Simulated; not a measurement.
Program: an electronic-structure code.

The input (input.yaml):

```yaml
accuracy: low
crystal:
  lattice:
    - [5.727565, 0.0, 0.0]
    - [0.0, 5.727565, 0.0]
    - [0.0, 0.0, 18.075]
  atoms:
    - { symbol: Al, position: [0.25, 0.25, 0.055325] }
    - { symbol: Al, position: [0.75, 0.25, 0.055325] }
    - { symbol: Al, position: [0.25, 0.75, 0.055325] }
    - { symbol: Al, position: [0.75, 0.75, 0.055325] }
    - { symbol: Al, position: [-0.01227396, -0.00586745, 0.17760224] }
    - { symbol: Al, position: [0.51540314, -0.02662138, 0.16865998] }
    - { symbol: Al, position: [0.06405817, 0.45478212, 0.18328923] }
    - { symbol: Al, position: [0.54353247, 0.48420115, 0.15974158] }
    - { symbol: Al, position: [0.30841506, 0.2517798, 0.28266362] }
    - { symbol: Al, position: [0.78872157, 0.27274042, 0.26862113] }
    - { symbol: Al, position: [0.28714992, 0.73234178, 0.27885978] }
    - { symbol: Al, position: [0.77706553, 0.75379329, 0.2742007] }
    - { symbol: Al, position: [0.09738471, 0.04649911, 0.39804981] }
    - { symbol: Al, position: [0.58276052, 0.02002275, 0.38150265] }
    - { symbol: Al, position: [-0.00599106, 0.56968371, 0.40117177] }
    - { symbol: Al, position: [0.53763962, 0.5037494, 0.39876028] }
    - { symbol: Si, position: [0.34157147, 0.98741032, 0.50466601] }
    - { symbol: H, position: [0.51762033, 1.20634169, 0.4901893] }
    - { symbol: H, position: [0.16665105, 1.06006658, 0.56153664] }
    - { symbol: H, position: [0.47633777, 0.80959971, 0.53194062] }
basis:
  ecutwfc: 420.0
kpoints:
  mp_grid: { grid: [2, 2, 1] }
hamiltonian:
  xc: pbe
  pseudopotentials: { kind: paw, paw: { folder: soft_1 } }
scf:
  occupations: { method: fermi_dirac, width: 0.05 }
  lower_state_search: "off"
  max_iter: 63
md:
  timestep: 0.5
  n_steps: 25
  ensemble: nvt_langevin
  temperature: 2400.0
  initial_velocities: maxwell_boltzmann
  seed: 251771
  constraints: [{ sites: [0, 1, 2, 3] }]
  temperature_schedule: [{ n_steps: 500, end_temperature: 100.0 }]
```

Launched with:

```bash
$ dft run input.yaml --threads 1 --pin off --max-ram 3072MiB --backend cpu --events-out ev --progress --plain --runs-dir out
```

Q: Does this input run?

A: The program refused the input.

```
Error: invalid value for `md.temperature_schedule`: takes 500 steps (the sum of its n_steps), more than the run's md.n_steps: 25 — raise that, or shorten the schedule
```

Time and hardware: the PBE dynamics run behind this (20 atoms in its input) lasted 0.05 s of wall time on one thread of Arm Neoverse V1, with a peak memory of 0.083 GiB. The host was shared with other jobs. The program was a development build.
